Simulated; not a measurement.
Reactions of `C[Se][Ti]([Cl])([Cl])[Cl]`.

Gas-phase electronic energies from the program, PBE0-D4/def2-TZVP geometries. CCSD(T)/CBS is the MP2 limit (def2-TZVPP, def2-QZVPP) plus CCSD(T) − MP2 in def2-TZVPP, frozen cores. This one scheme is used for every species. DFT in def2-TZVPP. B3LYP here is the variant with VWN-RPA as its local correlation; programs differ in this. def2 core potentials past Kr. For Br, I, Se, Ti outer-core shells are correlated without core-valence functions, which leaves a few kJ/mol of doubt a bond. Scalar relativity is left out up to krypton. Each species was taken in one conformer, which may not be the lowest.

| reaction | CCSD(T)/CBS(def2) (kcal/mol) |
| --- | --- |
| `C[Se][Ti]([Cl])([Cl])[Cl]` + HI → `[Cl][Ti]([Cl])([Cl])[I]` + `C[SeH]` | ? |
| `C[Se][Ti]([Cl])([Cl])[Cl]` + NH₃ → `[NH2][Ti]([Cl])([Cl])[Cl]` + `C[SeH]` | 9.2 |
| `C[Se][Ti]([Cl])([Cl])[Cl]` + H–F → `[F][Ti]([Cl])([Cl])[Cl]` + `C[SeH]` | -8.7 |
| `C[Se][Ti]([Cl])([Cl])[Cl]` + HBr → `[Cl][Ti]([Cl])([Cl])[Br]` + `C[SeH]` | -8.4 |
| `C[Se][Ti]([Cl])([Cl])[Cl]` + H₂S → `[SH][Ti]([Cl])([Cl])[Cl]` + `C[SeH]` | ? |
| `C[Se][Ti]([Cl])([Cl])[Cl]` + HCl → `[Cl][Ti]([Cl])([Cl])[Cl]` + `C[SeH]` | -7.0 |

(1) Fill in the missing values. (Estimate.)

Largest T1 diagnostic: 0.026, for `[SH][Ti]([Cl])([Cl])[Cl]`, so its coupled-cluster energy is less sure.

Results:

(1) Computed: `C[Se][Ti]([Cl])([Cl])[Cl]` + HI → `[Cl][Ti]([Cl])([Cl])[I]` + `C[SeH]`: -7.2 kcal/mol; `C[Se][Ti]([Cl])([Cl])[Cl]` + H₂S → `[SH][Ti]([Cl])([Cl])[Cl]` + `C[SeH]`: +5.2 kcal/mol.

Wall times of runs on species here (2 to 9 atoms): PBE0-D4/def2-TZVPP single point (14 runs), 0.15 to 12 s each on 2 to 4 threads, plus one NVIDIA H100 GPU for one of the runs; PBE0-D4/def2-TZVP vibrational analysis (14 runs), 1.2 s to 3.7 min each on 2 to 4 threads, plus one NVIDIA H100 GPU for one of the runs. They ran on various AMD EPYC, Arm Neoverse and Intel Xeon processors (where recorded). Some hosts and some GPUs were shared, and the program was a development build.
